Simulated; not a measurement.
Fm19+, 81 electrons, occupied as [Hg] 5f1.

Calculated with a radial shooting solver on a logarithmic mesh with Libxc functionals: scalar-relativistic Kohn-Sham, SCAN, spin-polarised, spherical densities, finite nucleus; open shells are filled with parallel spins first (spin-orbit coupling, left out, can overturn this in heavy ions); meta-GGA in the generalised Kohn-Sham scheme; Fermi nuclear charge, rms radius 5.89 fm (estimated from 0.836 A^(1/3) + 0.57 fm).

Energy parts (hartree):
part                       energy
total                 -34584.2890
kinetic                42287.4546
electron-nucleus      -87762.5265
Hartree                11425.4344
exchange-correlation    -534.6514

Orbitals (lengths in bohr, moments of r in powers of bohr; r(max) is where P^2 peaks):
1s down: occ. 1; eigenvalue (hartree) -5259.826; <r^4> 1.240e-07; <r> 0.01200; r(max) 0.006917
1s up: occ. 1; eigenvalue (hartree) -5259.826; <r^4> 1.240e-07; <r> 0.01200; r(max) 0.006917
2s up: occ. 1; eigenvalue (hartree) -1030.417; <r^4> 0.00001622; <r> 0.05030; r(max) 0.04222
2s down: occ. 1; eigenvalue (hartree) -1030.416; <r^4> 0.00001622; <r> 0.05030; r(max) 0.04222
2p up: occ. 3; eigenvalue (hartree) -831.1467; <r^4> 0.00001626; <r> 0.04811; r(max) 0.03707
2p down: occ. 3; eigenvalue (hartree) -831.1461; <r^4> 0.00001626; <r> 0.04811; r(max) 0.03707
3s up: occ. 1; eigenvalue (hartree) -279.1523; <r^4> 0.0005693; <r> 0.1300; r(max) 0.1202
3s down: occ. 1; eigenvalue (hartree) -279.1439; <r^4> 0.0005693; <r> 0.1300; r(max) 0.1202
3p up: occ. 3; eigenvalue (hartree) -224.7013; <r^4> 0.0007300; <r> 0.1363; r(max) 0.1251
3p down: occ. 3; eigenvalue (hartree) -224.6916; <r^4> 0.0007300; <r> 0.1363; r(max) 0.1251
3d up: occ. 5; eigenvalue (hartree) -183.2895; <r^4> 0.0005727; <r> 0.1247; r(max) 0.1030
3d down: occ. 5; eigenvalue (hartree) -183.2807; <r^4> 0.0005727; <r> 0.1247; r(max) 0.1030
4s up: occ. 1; eigenvalue (hartree) -85.97889; <r^4> 0.01096; <r> 0.2789; r(max) 0.2667
4s down: occ. 1; eigenvalue (hartree) -85.97264; <r^4> 0.01096; <r> 0.2789; r(max) 0.2667
4p up: occ. 3; eigenvalue (hartree) -68.16594; <r^4> 0.01588; <r> 0.3037; r(max) 0.2888
4p down: occ. 3; eigenvalue (hartree) -68.16010; <r^4> 0.01588; <r> 0.3037; r(max) 0.2888
4d up: occ. 5; eigenvalue (hartree) -52.29240; <r^4> 0.01945; <r> 0.3137; r(max) 0.2912
4d down: occ. 5; eigenvalue (hartree) -52.28472; <r^4> 0.01943; <r> 0.3137; r(max) 0.2912
4f up: occ. 7; eigenvalue (hartree) -36.34377; <r^4> 0.01940; <r> 0.3028; r(max) 0.2490
4f down: occ. 7; eigenvalue (hartree) -36.33145; <r^4> 0.01937; <r> 0.3028; r(max) 0.2490
5s up: occ. 1; eigenvalue (hartree) -31.09404; <r^4> 0.1674; <r> 0.5593; r(max) 0.5398
5s down: occ. 1; eigenvalue (hartree) -31.06169; <r^4> 0.1672; <r> 0.5591; r(max) 0.5396
5p up: occ. 3; eigenvalue (hartree) -25.21332; <r^4> 0.2634; <r> 0.6244; r(max) 0.6010
5p down: occ. 3; eigenvalue (hartree) -25.17351; <r^4> 0.2631; <r> 0.6241; r(max) 0.6006
5d up: occ. 5; eigenvalue (hartree) -19.46445; <r^4> 0.4177; <r> 0.6942; r(max) 0.6583
5d down: occ. 5; eigenvalue (hartree) -19.41623; <r^4> 0.4175; <r> 0.6939; r(max) 0.6578
6s up: occ. 1; eigenvalue (hartree) -14.73614; <r^4> 1.855; <r> 1.033; r(max) 1.025
6s down: occ. 1; eigenvalue (hartree) -14.69314; <r^4> 1.865; <r> 1.034; r(max) 1.027
5f up: occ. 1; eigenvalue (hartree) -13.81764; <r^4> 0.7664; <r> 0.7951; r(max) 0.7308

The highest occupied level is 5f up at -376.00 eV. Summed over all electrons, <r^2> = 15.61 bohr^2, which gives a Langevin (diamagnetic) susceptibility term of -12.4 x 10^-6 cm^3/mol. The density falls to 0.001 e/bohr^3 at r = 1.98 bohr. The spin density at the nucleus is -2.84 e/bohr^3 (1s 0.10, 2s -2.25, 3s -10.38, 4s 8.60, 5s -22.99, 6s 24.08). For comparison, the ionisation energy in NIST's Atomic Spectra Database is 402 eV (theoretical). In exact Kohn-Sham theory the highest level is minus the ionisation energy, but local and semilocal functionals leave it too shallow, through self-interaction and a potential that decays too fast; potentials with the right tail come closer. The electron density at the nucleus is 1.368e+07 e/bohr^3 (large components only).

Empty levels of this run are not shown, since the potential may be unsettled where no density lies.

Run time: the run behind this took 3 s of wall time on one thread (processor not recorded).
